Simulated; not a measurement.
Reactions of `B[S][GeH3]`.

Computed with an electronic-structure code on PBE0-D4/def2-TZVP structures; ΔE is electronic, products minus reactants. CBS: MP2 limit from def2 TZ/QZ plus the TZ coupled-cluster correction, frozen cores. This one scheme is used for every species. DFT in def2-TZVPP. For Ge, Se outer-core shells are correlated without core-valence functions, which leaves a few kJ/mol of doubt a bond. Scalar relativity is left out up to krypton. One conformer a species, not always the lowest.

```csv
reaction,CCSD(T)/CBS(def2) (kJ/mol)
`B[S][GeH3]` + `C[SiH2]N` → `C[SiH2][NH][GeH3]` + `BS`,?
`B[S][GeH3]` + `OCBCl` → `ClBC[O][GeH3]` + `BS`,27
`B[S][GeH3]` + `FC1C=C1` → `BC1=CC1F` + `[SH][GeH3]`,?
`B[S][GeH3]` + `CC(O)[SeH]` → `B[Se]C(C)O` + `[SH][GeH3]`,-16
`B[S][GeH3]` + `C=CNC` → `BN(C)C=C` + `[SH][GeH3]`,-66
`B[S][GeH3]` + `B[SiH2]C` → `B[SiH2][CH2][GeH3]` + `BS`,47
`B[S][GeH3]` + `C[BH][AlH2]` → `[AlH2][GeH3]` + `BSBC`,?
`B[S][GeH3]` + `OB1CO1` → `BOB1CO1` + `[SH][GeH3]`,-21
`B[S][GeH3]` + `[CH3][Al]([OH])[F]` → `[CH3][Al]([F])[O][GeH3]` + `BS`,6
`B[S][GeH3]` + `O=CO` → `O=C[O][GeH3]` + `BS`,7
```

Problem. Fill in the missing values. (Estimate.)

Solution. The calculation gave: `B[S][GeH3]` + `C[SiH2]N` → `C[SiH2][NH][GeH3]` + `BS`: +29.0 kJ/mol; `B[S][GeH3]` + `FC1C=C1` → `BC1=CC1F` + `[SH][GeH3]`: +57.0 kJ/mol; `B[S][GeH3]` + `C[BH][AlH2]` → `[AlH2][GeH3]` + `BSBC`: -95.6 kJ/mol.

Largest T1 diagnostic: 0.016, for `O=CO`.

Wall-clock times of runs on species here (5 to 13 atoms): PBE0-D4/def2-TZVPP single point (24 runs), 0.55 to 6 s each; PBE0-D4/def2-TZVP vibrational analysis (19 runs), 8 s to 2.9 min each. They ran on 2 to 4 threads of various AMD EPYC, Arm Neoverse and Intel Xeon processors (where recorded). Some hosts were shared with other jobs. The program was a development build.
